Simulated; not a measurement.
Reactions of `NC(=[Se])N[SiH3]`.

Program: an electronic-structure code. Geometries: PBE0-D4/def2-TZVP. ΔE: electronic, gas phase. CBS: MP2 limit from def2 TZ/QZ plus the TZ coupled-cluster correction, frozen cores. This one scheme is used for every species, atoms too. For atomizations the MP2-based limit and the directly extrapolated one differ by several kJ/mol either way, and by 10 to 25 for some Ge, Se and Sn compounds, so smaller differences from it don't rank the levels. Functionals use def2-TZVPP. B3LYP here is the variant with VWN-RPA as its local correlation; programs differ in this. Open shells (•) are unrestricted, without spin–orbit coupling. Spin–orbit coupling would lower the free atoms: a little for C, Si; clearly for Se. For Se outer-core shells are correlated without core-valence functions, so the limit isn't a true one: a few kJ/mol of doubt a bond, and 10 to 20 or more in all where bonds break to atoms. Scalar relativity is left out up to krypton. Each species was taken in one conformer, which may not be the lowest.

```
                                            reaction  B97M-V (eV)  r2SCAN-D4 (eV)  MP2/CBS(def2) (eV)  B3LYP-D4 (eV)  CCSD(T)/CBS(def2) (eV)
     `NC(=[Se])N[SiH3]` + H₂ → `NC=[Se]` + `N[SiH3]`        -0.10            0.00                0.01          -0.05                   -0.06
   `NC(=[Se])N[SiH3]` → C• + 6 H• + 2 N• + Se• + Si•        39.22           39.24               39.82          39.45                   39.24
`NC(=[Se])N[SiH3]` + HCl → `[SiH3]NC(Cl)=[Se]` + NH₃         0.62            0.64                0.55           0.65                    0.62
 `NC(=[Se])N[SiH3]` + H₂O → `NC(O)=[Se]` + `N[SiH3]`         0.10            0.14                0.32           0.19                    0.27
```

Largest T1 diagnostic: 0.017, for `NC=[Se]`.

Wall times of runs on species here (2 to 11 atoms): PBE0-D4/def2-TZVPP single point (9 runs), 0.05 to 5.5 s each; r2SCAN-D4/def2-TZVPP single point (9 runs), 0.2 to 7.5 s each; CCSD(T)/def2-TZVPP single point (9 runs), 0.1 s to 4.8 min each; PBE0-D4/def2-TZVP vibrational analysis (9 runs), 0.15 s to 2.8 min each. They ran on 2 to 4 threads of various AMD EPYC, Arm Neoverse and Intel Xeon processors (where recorded). Some hosts were shared with other jobs. The program was a development build.
